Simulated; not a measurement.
Geometry optimisation, DFT LDA, scalar-relativistic, plane waves, PAW.

input.yaml

```yaml
accuracy: low
crystal:
  lattice:
    - [11.518769, 0.0, 0.0]
    - [3.83959, 6.650365, 0.0]
    - [0.0, 0.0, 19.578765]
  atoms:
    - { symbol: H, position: [0.1111111, 0.1666667, 0.0510757] }
    - { symbol: H, position: [0.4444444, 0.1666667, 0.0510757] }
    - { symbol: H, position: [0.7777778, 0.1666667, 0.0510757] }
    - { symbol: H, position: [0.1111111, 0.6666667, 0.0510757] }
    - { symbol: H, position: [0.4444444, 0.6666667, 0.0510757] }
    - { symbol: H, position: [0.7777778, 0.6666667, 0.0510757] }
    - { symbol: Si, position: [0.1111111, 0.1666667, 0.1276894] }
    - { symbol: Si, position: [0.4444444, 0.1666667, 0.1276894] }
    - { symbol: Si, position: [0.7777778, 0.1666667, 0.1276894] }
    - { symbol: Si, position: [0.1111111, 0.6666667, 0.1276894] }
    - { symbol: Si, position: [0.4444444, 0.6666667, 0.1276894] }
    - { symbol: Si, position: [0.7777778, 0.6666667, 0.1276894] }
    - { symbol: Si, position: [-0.1111111, 0.3333333, 0.1677201] }
    - { symbol: Si, position: [0.2222222, 0.3333333, 0.1677201] }
    - { symbol: Si, position: [0.5555556, 0.3333333, 0.1677201] }
    - { symbol: Si, position: [-0.1111111, 0.8333333, 0.1677201] }
    - { symbol: Si, position: [0.2222222, 0.8333333, 0.1677201] }
    - { symbol: Si, position: [0.5555556, 0.8333333, 0.1677201] }
    - { symbol: Si, position: [-0.1111111, 0.3333333, 0.2878124] }
    - { symbol: Si, position: [0.2222222, 0.3333333, 0.2878124] }
    - { symbol: Si, position: [0.5555556, 0.3333333, 0.2878124] }
    - { symbol: Si, position: [-0.1111111, 0.8333333, 0.2878124] }
    - { symbol: Si, position: [0.2222222, 0.8333333, 0.2878124] }
    - { symbol: Si, position: [0.5555556, 0.8333333, 0.2878124] }
    - { symbol: Si, position: [0.0, 0.0, 0.3278432] }
    - { symbol: Si, position: [0.3333333, 0.0, 0.3278432] }
    - { symbol: Si, position: [0.6666667, 0.0, 0.3278432] }
    - { symbol: Si, position: [0.0, 0.5, 0.3278432] }
    - { symbol: Si, position: [0.3333333, 0.5, 0.3278432] }
    - { symbol: Si, position: [0.6666667, 0.5, 0.3278432] }
    - { symbol: Cl, position: [0.3333333, 0.0, 0.4381668] }
    - { symbol: Cl, position: [0.6666667, 0.0, 0.4381668] }
    - { symbol: Cl, position: [0.0, 0.5, 0.4381668] }
    - { symbol: Cl, position: [0.3333333, 0.5, 0.4381668] }
    - { symbol: Cl, position: [0.6666667, 0.5, 0.4381668] }
    - { symbol: Cl, position: [0.7758689, 0.3259578, 0.521931] }
basis:
  ecutwfc: 420.0
kpoints:
  mp_grid: { grid: [1, 2, 1] }
hamiltonian:
  xc: lda
  pseudopotentials: { kind: paw, paw: { folder: soft_1 } }
scf:
  occupations: { method: fermi_dirac, width: 0.02 }
  lower_state_search: "off"
relax:
  f_tol: 0.08
  max_steps: 25
  adjacent_minimum: "off"
  constraints: [{ sites: [0, 1, 2, 3, 4, 5, 6, 7, 8, 9, 10, 11] }]
```

Run as:

```bash
$ dft run input.yaml --threads 2 --pin off --max-ram 5120MiB --backend cpu --events-out ev --progress --plain --runs-dir out
```

Where does it end, and by what steps?

The run converged. Limits of this set-up: coarse k mesh, thin slab, slab without dipole correction, PAW files made for another functional, low accuracy level. After 19 steps the energy has fallen by 5.176 eV; Cl36 moved furthest, 3.11 Å. Parted: Cl35–Cl36 (2.09 → 3.81 Å). Joined: Si25–Cl36 (4.57 → 2.06 Å).

```csv
step,energy less start (eV),largest force component (eV/Å),accepted
0,0.0000,1.951,yes
1,-0.6826,1.463,yes
2,-0.9482,0.980,yes
3,-1.1200,0.296,yes
4,-1.2069,0.289,yes
5,-1.2701,0.192,yes
6,-1.3354,0.246,yes
7,-1.4200,0.351,yes
8,-1.5382,0.504,yes
9,-1.7086,0.737,yes
10,-1.9483,1.052,yes
11,-2.2658,1.411,yes
12,-2.6800,1.831,yes
13,-3.2095,2.280,yes
14,-3.8364,2.611,yes
15,-4.4632,2.487,yes
16,-4.9432,0.546,yes
17,-5.0819,0.286,yes
18,-5.1528,0.142,yes
19,-5.1762,0.021,yes
```

```xyz
36
Lattice="11.5188 0.0000 0.0000 3.8396 6.6504 0.0000 0.0000 0.0000 19.5788" Properties=species:S:1:pos:R:3
H 1.920 1.108 1.000
H 5.759 1.108 1.000
H 9.599 1.108 1.000
H 3.840 4.434 1.000
H 7.679 4.434 1.000
H 11.519 4.434 1.000
Si 1.920 1.108 2.500
Si 5.759 1.108 2.500
Si 9.599 1.108 2.500
Si 3.840 4.434 2.500
Si 7.679 4.434 2.500
Si 11.519 4.434 2.500
Si -0.001 2.218 3.236
Si 3.839 2.218 3.238
Si 7.679 2.217 3.237
Si 1.919 5.543 3.238
Si 5.758 5.543 3.241
Si 9.598 5.543 3.237
Si -0.005 2.226 5.570
Si 3.832 2.221 5.572
Si 7.673 2.224 5.571
Si 1.913 5.551 5.573
Si 5.749 5.547 5.579
Si 9.591 5.549 5.570
Si -0.009 0.012 6.323
Si 3.831 0.005 6.320
Si 7.670 0.007 6.318
Si 1.914 3.334 6.317
Si 5.752 3.329 6.320
Si 9.592 3.333 6.317
Cl 3.829 -0.020 8.377
Cl 7.667 -0.014 8.374
Cl 1.920 3.312 8.374
Cl 5.752 3.300 8.377
Cl 9.590 3.317 8.373
Cl 11.488 0.015 8.381
```

Whether the end is a true minimum wasn't checked by a vibrational analysis.

Run time: 60 s on 2 threads of AMD EPYC 9R45 96-Core Processor (Zen 5) (shared host), peak memory 1.9 GiB.
